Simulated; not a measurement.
Li₁₉⁺. Charge 1, multiplicity 1. Geometry PBE/def2-SVP, basis def2-TZVP.

```xyz
19

Li   -1.504   -0.292   -0.600
Li    0.648    1.419   -0.518
Li    0.477    1.768    2.222
Li    0.561   -0.575   -2.589
Li    3.032    2.134    0.621
Li    2.488   -3.229    1.191
Li   -2.498   -1.607   -2.699
Li    0.664   -0.964    0.986
Li    0.096   -2.947   -0.810
Li    2.862   -0.678   -0.633
Li    2.555   -0.517    2.821
Li    0.670    4.127   -0.273
Li   -2.632   -2.545    0.485
Li   -1.337    1.801   -2.653
Li   -4.177    0.180   -0.417
Li    2.194    2.202   -2.557
Li   -2.005   -0.128    2.138
Li   -0.117   -2.567    2.934
Li   -1.975    2.420    0.351
```

```csv
run,HOMO (eV),LUMO (eV)
A,-5.68,-4.81
B,-5.59,-4.98
C,-5.55,-4.85
D,-5.79,-4.46
E,-5.98,-4.49
F,-6.49,-3.62
```

B3LYP takes the VWN-RPA correlation. HSE06 is defined as in plane-wave codes, on full-range PBE exchange. The structure comes from a short search, and lower isomers may exist.

The runs used B3LYP, CAM-B3LYP, HSE06, PBE, PBE0, r2SCAN. Estimate which is which.

A HSE06 (range-separated); B PBE (0 % exact exchange); C r2SCAN (0 % exact exchange); D B3LYP (20 % exact exchange); E PBE0 (25 % exact exchange); F CAM-B3LYP (range-separated). Exact exchange lowers occupied and raises empty levels; among semilocal functionals meta-GGAs tend to open the gap a little, and such runs are hard to tell apart. The gap grows from 0.61 eV (PBE) to 2.86 eV (CAM-B3LYP). The restricted singlet is unstable towards broken spin symmetry in Hartree–Fock (as tested in another run); at HSE06/def2-TZVP, PBE/def2-TZVP, r2SCAN/def2-TZVP, B3LYP/def2-TZVP and others this wasn't settled.

Time and hardware: 6 timed runs behind this (inputs of 19 atoms) took 6.5 to 14 s of wall time each (median 9 s), on 4 threads of Arm Neoverse V2. For example: PBE/def2-TZVP single point, 6.5 s; B3LYP/def2-TZVP single point, 8.5 s; PBE0/def2-TZVP single point, 9.5 s; CAM-B3LYP/def2-TZVP single point, 11 s; r2SCAN/def2-TZVP single point, 14 s. Each time covers all that its run computed. The hosts were shared, and the program was a development build.
